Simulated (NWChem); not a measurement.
```csv
,SMILES,formula,geometry optimised at
A,O=C1O[SiH2]C1,C2H4O2Si,PBE0/def2-SVP
B,[Cl][Al]([OH])[Cl],AlHOCl2,PBE-D3(BJ)/def2-SVP
C,[NH2][Al]([NH2])[NH2],AlN3H6,PBE0/def2-SVP
D,O=C1OCB1F,C2H2BFO2,PBE-D3(BJ)/def2-SVP
```

Q: Rank by lowest singlet excitation energy, lowest first, as NWChem gives it at B3LYP/6-31+G*, TDA. Flexible species stand in one conformer each, which need not be the lowest.

A: D (3.63 eV), C (5.00 eV), A (5.77 eV), B (6.30 eV)
